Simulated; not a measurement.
Reactions of CH$_{8}$Al$_{2}$Si (`[CH3][AlH][SiH2][AlH2]`).

Program: an electronic-structure code. Geometries: PBE0-D4/def2-TZVP. ΔE: electronic, gas phase. CBS: MP2 limit from def2 TZ/QZ plus the TZ coupled-cluster correction, frozen cores. This one scheme is used for every species. Functionals use def2-TZVPP. B3LYP here is the variant with VWN-RPA as its local correlation; programs differ in this. Elements past krypton have def2 core potentials. For Br, Ge, Sb, Se, Sn outer-core shells are correlated without core-valence functions, which leaves a few kJ/mol of doubt a bond. Scalar relativity is left out up to krypton. Each species was taken in one conformer, which may not be the lowest. Close contacts that the SMILES don't draw, and that count in the energies: Br···Al 2.67 Å in `[CH3][AlH][SiH2]Br`; O···B 1.68 Å in `BCO`.

```
                                                                                           reaction  B3LYP-D4 (kJ/mol)
                       `[CH3][AlH][SiH2][AlH2]` + `CC(C)N` → `CC(C)[NH][AlH2]` + `[CH3][AlH][SiH3]`                -83
                                   `[CH3][AlH][SiH2][AlH2]` + HBr → `[CH3][AlH][SiH2]Br` + `[AlH3]`                -73
             `[CH3][AlH][SiH2][AlH2]` + `[OH][SnH2][OH]` → `O[SiH2][AlH2]` + `[CH3][AlH][SnH2][OH]`                -69
                  `[CH3][AlH][SiH2][AlH2]` + `P[O][SbH2]` → `[CH3][AlH][SiH2][SbH2]` + `[AlH2][O]P`               -184
  `[CH3][AlH][SiH2][AlH2]` + `C=[C]([GeH3])[SeH]` → `C=[C]([AlH2])[GeH3]` + `[CH3][AlH][SiH2][SeH]`                -86
                                      `[CH3][AlH][SiH2][AlH2]` + H₂ → `[CH3][AlH][SiH3]` + `[AlH3]`                  2
             `[CH3][AlH][SiH2][AlH2]` + `C=[CH][GeH3]` → `[CH3][AlH][SiH3]` + `C=[C]([AlH2])[GeH3]`                  6
`[CH3][AlH][SiH2][AlH2]` + `[SnH3][CH]1C[SiH2]1` → `[CH3][AlH][SiH2][SnH3]` + `[AlH2][CH]1C[SiH2]1`                -56
                                   `[CH3][AlH][SiH2][AlH2]` + PH₃ → `[AlH2][SiH2]P` + `[CH3][AlH2]`                  3
                               `[CH3][AlH][SiH2][AlH2]` + `BCO` → `BCO[SiH2][AlH2]` + `[CH3][AlH2]`                -55
```

Problem. Give the CCSD(T)/CBS values in the same order. (An estimate is asked.)

Solution. Computed: -78, -75, -64, -189, -89, 6, 7, -52, 3, -44 kJ/mol.

Largest T1 diagnostic: 0.015, for `P[O][SbH2]`.

Wall times of runs on species here (2 to 15 atoms): PBE0-D4/def2-TZVPP single point (26 runs), 0.05 to 6 s each; B3LYP-D4/def2-TZVPP single point (26 runs), 0.1 to 9.5 s each; PBE0-D4/def2-TZVP relaxation (26 runs), 0.15 s to 3.3 min each; PBE0-D4/def2-TZVP vibrational analysis (18 runs), 0.15 s to 4.3 min each; CCSD(T)/def2-TZVPP single point (26 runs), 0.1 s to 17 min each. They ran on 2 to 4 threads of various AMD EPYC, Arm Neoverse and Intel Xeon processors (where recorded). Some hosts were shared with other jobs. The program was a development build.
